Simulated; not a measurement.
`[CH3][W](=[O])(=[O])[F]` and `[CH3][Mo](=[O])(=[O])[F]` differ in one element.

PBE0-D4/def2-TZVP geometries, multiplicity 1.

Elements past krypton have def2 core potentials.

```tsv
property	`[CH3][W](=[O])(=[O])[F]`
size of the dipole moment (PBE/def2-TZVPP) / D	2.83
HOMO–LUMO gap (PBE0/def2-TZVPP) / eV	6.81
LUMO energy (B3LYP/def2-TZVPP) / eV	-2.72
HOMO–LUMO gap (B3LYP/def2-TZVPP) / eV	6.29
HOMO energy (B3LYP/def2-TZVPP) / eV	-9.01
zero-point energy (PBE0-D4/def2-TZVP) / kJ/mol	116.1
```

Problem. What does the change do to each property? (Estimate.)

Solution. The calculation gave: 
```json
{"property": "size of the dipole moment (PBE/def2-TZVPP) / D", "`[CH3][Mo](=[O])(=[O])[F]`": "2.44", "shift": "-0.39"}
{"property": "HOMO–LUMO gap (PBE0/def2-TZVPP) / eV", "`[CH3][Mo](=[O])(=[O])[F]`": "6.46", "shift": "-0.35"}
{"property": "LUMO energy (B3LYP/def2-TZVPP) / eV", "`[CH3][Mo](=[O])(=[O])[F]`": "-3.21", "shift": "-0.49"}
{"property": "HOMO–LUMO gap (B3LYP/def2-TZVPP) / eV", "`[CH3][Mo](=[O])(=[O])[F]`": "5.96", "shift": "-0.33"}
{"property": "HOMO energy (B3LYP/def2-TZVPP) / eV", "`[CH3][Mo](=[O])(=[O])[F]`": "-9.17", "shift": "-0.16"}
{"property": "zero-point energy (PBE0-D4/def2-TZVP) / kJ/mol", "`[CH3][Mo](=[O])(=[O])[F]`": "116.4", "shift": "0.3"}
```

With PBE0 the HOMO falls by 0.15 eV and the LUMO falls by 0.50 eV, so the gap narrows by about 0.35 eV. PBE moves the HOMO by -0.20 eV and ωB97M-V by -0.05 eV. Dipoles are sizes alone; their direction can turn.

B3LYP here is the variant with VWN-RPA as its local correlation; programs differ in this.

Wall-clock times of runs on species here (8 atoms): PBE0-D4/def2-TZVPP single point (2 runs), 1.7 to 2.7 s each; B97M-V/def2-TZVPP single point (2 runs), 4.7 to 9.5 s each; wB97M-V/def2-TZVPP single point (2 runs), 6 to 9.5 s each; PBE0-D4/def2-TZVP relaxation (2 runs), 13 to 17 s each; PBE0-D4/def2-TZVP vibrational analysis (2 runs), 67 to 95 s each. They ran on 4 threads of Arm Neoverse V1 or Intel Xeon Platinum 8488C. The hosts were shared, and the program was a development build.
